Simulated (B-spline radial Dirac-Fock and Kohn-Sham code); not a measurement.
# Rn⁺: non-radiative channels of the L2 vacancy

System: Rn⁺, configuration [Xe] 4f14 5d10 6s1 6p6 (not the ground configuration).

The computed values come from a radial finite-basis atomic code: a relativistic independent-particle model: LDA orbitals of the hole state, radiative multipoles to third order, Auger rates from the Coulomb interaction with a continuum orbital, Dirac-Fock energies. Kinetic energies are configuration averages from the vacuum level; the two-hole energies are estimated from single-hole states.

```csv
transition,kinetic energy (eV),width (meV),share (%)
L2-L3N2,1695.6,229,5.9
L2-L3N3,1858.4,56.0,1.5
L2-L3N4,2089.7,273,7.1
L2-L3N5,2121.4,70.9,1.8
L2-M1M2,8599.7,124,3.2
L2-M2M2,8905.2,121,3.2
L2-M2M3,9539.3,323,8.4
L2-M2M4,10062.0,153,4.0
L2-M2M5,10180.8,235,6.1
L2-M3M4,10679.0,190,4.9
L2-M4M4,11191.7,143,3.7
L2-M4M5,11319.3,589,15.3
L2-M2N3,12315.3,78.3,2.0
L2-M4N4,13691.6,54.7,1.4
L2-M4N5,13720.2,123,3.2
L2-M5N4,13818.0,91.0,2.4
```

The listed channels hold 74 % of the non-radiative rate. Summed by principal shells, of 3.85 eV in all: LMM 51.0 %, LMN 21.1 %, LLN 17.8 %, LMO 3.6 %, LLO 3.0 %, LNN 2.1 %.
